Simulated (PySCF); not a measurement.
Compound: C7H13OPSi.
Atom-mapped SMILES: `[O:1]=[P@@:2]1([CH:3]2[CH2:4][CH2:5]2)[CH:6]=[C:7]([SiH3:8])[CH2:9][CH2:10]1`

Geometry (GFN2-xTB, Å), atoms numbered from 1 in this order:
```xyz
23
C7H13OPSi angstrom
O     -1.7810    0.8455    1.6248
P     -0.8295    0.2542    0.6760
C     -1.6243   -0.4998   -0.7813
C     -2.9011    0.1469   -1.2309
C     -2.9454   -1.1664   -0.5296
C      0.5208    1.2801    0.0417
C      1.6959    0.6553    0.0877
Si     3.3321    1.3943   -0.4859
C      1.6660   -0.7589    0.6125
C      0.3484   -0.9933    1.3506
H     -0.9590   -0.9164   -1.5258
H     -3.2311    1.0133   -0.6759
H     -3.1121    0.1870   -2.2894
H     -3.1862   -2.0559   -1.0931
H     -3.3065   -1.1712    0.4889
H      0.3735    2.2868   -0.3125
H      4.2699    1.3708    0.6385
H      3.1030    2.7583   -0.9547
H      3.8518    0.5559   -1.5705
H      2.5262   -0.9416    1.2607
H      1.7573   -1.4397   -0.2391
H      0.4457   -0.7637    2.4149
H     -0.0193   -2.0145    1.2544
```

NICS = −σ at a ghost point: NICS(0) at the centroid of the ring atoms, NICS(1) 1 Å to either side along the normal of their mean plane, zz for the tensor component along that normal. Level: GIAO PBE0/pcSseg-1 (PySCF, non-relativistic, gas phase) on the GFN2-xTB geometry, one conformer.

Rings: 1. P2–C6–C7–C9–C10; 2. C3–C4–C5.

```
set  NICS(0)  NICS(1), two faces  NICS(1)zz, two faces
  P    -45.3         -8.6 / -9.5         -24.1 / -24.4
  Q     -2.2         -3.4 / -3.5           -2.6 / -2.5
```

Problem. Which set (ppm) belongs to which ring?

Solution. P = 2, Q = 1.
- 1 (5-membered ring with P; formal bonds 1 double, 4 single): mean NICS(1)zz -2.6 ppm, near zero. P2, C9, C10 have four or more neighbours, and the NICS criterion for π rings isn't applied.
- 2 (3-membered carbocycle; formal bonds all single): mean NICS(1)zz -24.2 ppm, shielded. C3, C4, C5 have four or more neighbours, and the NICS criterion for π rings isn't applied.

Problem. How do the rings differ in shape?

Solution. 
| ring | bond lengths (Å) | rms pucker (Å) | HOMA | nearest outside atom to a NICS(1) probe (Å) |
| --- | --- | --- | --- | --- |
| 1 | 1.811, 1.332, 1.509, 1.528, 1.844 | 0.11 | – | hydrogen 1.67 |
| 2 | 1.500, 1.490, 1.501 | 0.00 | – | hydrogen 1.43 |

Timing: the PBE0/pcSseg-1 NMR shielding run behind this (23 atoms in its input) took 63 s of wall time on one thread of Arm Neoverse V1, with a peak memory of 1.2 GiB. The machine was shared with other jobs, which can slow a run.
